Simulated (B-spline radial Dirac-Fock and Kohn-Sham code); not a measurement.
Level of theory: ΔSCF Dirac-Fock with Breit, self-energy and vacuum polarisation, finite nucleus, configuration average; an atomic code on a B-spline grid. Correlation and solid-state effects are left out.

Q: Identify the element and charge state from the binding energies below (tabulated ground configuration; the least bound level is included).

| level | binding energy (eV) |
| --- | --- |
| K | 64140.7 |
| L1 | 11717.6 |
| L3 | 10084.3 |
| M1 | 3344.7 |
| M4 | 2485.3 |
| M5 | 2434.2 |
| N5 | 941.1 |

A: Lu²⁵⁺: Z = 71 with 46 electrons, [Kr] 4d10. The hydrogen-like estimate √(E/Ry) = 68.7 for the K level lies 2.3 below Z (screening lowers it, relativity raises it); the outermost level, at 941.1 eV, fixes the charge.

Q: Identify the element and charge state from the binding energies below (tabulated ground configuration; the least bound level is included).

```csv
level,binding energy (eV)
2p1/2,28657.6
3s,8637.6
3p3/2,6749.3
4p3/2,2562.1
4d5/2,2171.4
4f5/2,1756.9
5p,1325.1
```

A: Md³⁶⁺: Z = 101 with 65 electrons, [Kr] 4d10 4f14 5s2 5p3.

Q: An atom or ion in its tabulated ground configuration has these computed binding energies (the last is its least bound level). Which is it?

```
level  binding energy (eV)
    K             107189.9
   L1              24476.2
   L2              23796.3
   M1               9688.3
 M2,3               8907.0
```

A: Fr⁷⁰⁺: Z = 87 with 17 electrons, [Ne] 3s2 3p5. The hydrogen-like estimate √(E/Ry) = 88.8 for the K level lies 1.8 above Z (screening lowers it, relativity raises it); the outermost level, at 8907.0 eV, fixes the charge.

Q: Identify the element and charge state from the binding energies below (tabulated ground configuration; the least bound level is included).

```tsv
level	binding energy (eV)
K	46929.6
L1	7839.8
M1	1828.3
M3	1521.2
N2	380.4
O1	125.4
N6,7	93.15
```

A: Sm⁶⁺: Z = 62 with 56 electrons, [Kr] 4d10 4f4 5s2 5p4. The hydrogen-like estimate √(E/Ry) = 58.7 for the K level lies 3.3 below Z (screening lowers it, relativity raises it); the outermost level, at 93.15 eV, fixes the charge.

Q: An atom or ion in its tabulated ground configuration has these computed binding energies (the last is its least bound level). Which is it?

| level | binding energy (eV) |
| --- | --- |
| L2 | 28181.5 |
| M2 | 8281.1 |
| M3 | 6901.8 |
| M4 | 6251.0 |
| N3 | 2783.7 |
| N5 | 2403.3 |
| N6,7 | 1992.2 |

A: Fm⁴¹⁺: Z = 100 with 59 electrons, [Kr] 4d10 4f13.
